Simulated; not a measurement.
Reaction (cleavage of the B–Al bond): `[BH2][Al]([CH2]F)[O]C` + `NC(=O)S` → `BNC(=O)S` + `C[O][AlH][CH2]F`

Gas-phase electronic energies from the program, PBE0-D4/def2-TZVP geometries. CBS: MP2 limit from def2 TZ/QZ plus the TZ coupled-cluster correction, frozen cores. DFT in def2-TZVPP. B3LYP here is the variant with VWN-RPA as its local correlation; programs differ in this. One conformer a species, not always the lowest.

| level | ΔE (kJ/mol) | difference from CCSD(T)/CBS |
| --- | --- | --- |
| PBE0-D4 | -154.1 | 3.8 |
| B3LYP-D4 | -161.1 | -3.2 |
| ωB97M-V | -161.9 | -4.0 |
| B2PLYP | -163.0 | -5.1 |
| r2SCAN | -160.6 | -2.7 |
| HF/def2-TZVPP | -156.8 | 1.1 |
| MP2/def2-TZVPP | -167.6 | -9.7 |
| CCSD/def2-TZVPP | -158.0 | -0.1 |
| HF/CBS(def2) | -156.8 | 1.1 |
| CCSD/CBS(def2) | -155.5 | 2.4 |
| CCSD(T)/CBS | -157.9 | 0 |

Largest T1 diagnostic among the species: 0.016.

In def2-TZVPP, CCSD(T) changes the Hartree–Fock value by −3.7 kJ/mol (the triples alone add −2.5 kJ/mol) and MP2 changes it by −10.9 kJ/mol.

CCSD(T)/CBS has its own doubt, a few kJ/mol and more with outer-core shells, so smaller differences from it don't rank the levels.

Wall-clock times of runs on species here (7 to 13 atoms): PBE0-D4/def2-TZVPP single point (4 runs), 2.1 to 4.3 s each; CCSD(T)/def2-TZVPP single point (4 runs), 36 s to 18 min each. They ran on 2 to 4 threads of various Arm Neoverse and Intel Xeon processors. The hosts were shared with other jobs. The program was a development build.
